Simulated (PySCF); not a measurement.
Mapped SMILES: `[O:1]=[CH:2]/[CH:3]=[CH:4]\[O:5][SiH2:6][SiH3:7]`. Hydrogens are named by the atom that carries them.

Theoretical values (PySCF): geometry: GFN2-xTB, NMR shieldings at PBE0/pcSseg-1/GIAO. In vacuum, one computed conformer, relativity neglected, equivalent nuclei averaged.

Chemical shifts δ = σref − σ; TMS for ¹³C and ¹H and ²⁹Si; H2O for ¹⁷O, all at this level.

```
 atoms  nucleus  count  Hirshfeld charge  δ (ppm)
H(Si6)       ¹H      2             -0.09     5.36
   Si6     ²⁹Si      1              0.30        ?
    O5      ¹⁷O      1             -0.16    158.7
 H(C4)       ¹H      1              0.06     7.05
    C4      ¹³C      1              0.10    172.7
 H(C3)       ¹H      1              0.05        ?
    C3      ¹³C      1             -0.12    110.5
    O1      ¹⁷O      1             -0.19        ?
    C2      ¹³C      1              0.11    194.6
   Si7     ²⁹Si      1              0.20   -109.0
 H(C2)       ¹H      1              0.05     9.07
H(Si7)       ¹H      3             -0.08        ?
```

**Question.** Estimate the values marked ?.

**Answer.** 
- H(C3): 5.41 ppm, hydrogen on a β carbon of an enol-ether or enamine type C=C; olefinic region
- H(Si7): 3.64 ppm, hydrogen on a silicon bonded to Si
- O1: 554.9 ppm, aldehyde oxygen
- Si6: -31.2 ppm, silicon bonded to O, Si, 2 H

Shifts are as computed. Against solution values, carbons near 30 ppm lie about +3 ppm off and those near 130 ppm about +5 ppm. Of 1309 compounds with measured shifts, 239 miss one by over three times the rms of a fit or turn the order of signals round; such compounds aren't used in these exercises. Unscaled 17O shifts of doubly bonded oxygen tend to come out too high, by tens of ppm or more. Experimental scales use liquid or dissolved standards, which lie at an offset from isolated H2O (liquid H2O: subtract about 36 ppm).

Time and hardware: the PBE0/pcSseg-1 NMR shielding run behind this (15 atoms in its input) took 46 s (wall time) on one thread of Arm Neoverse N1, with a peak memory of 0.78 GiB. The host was shared with other jobs, which can slow a run.
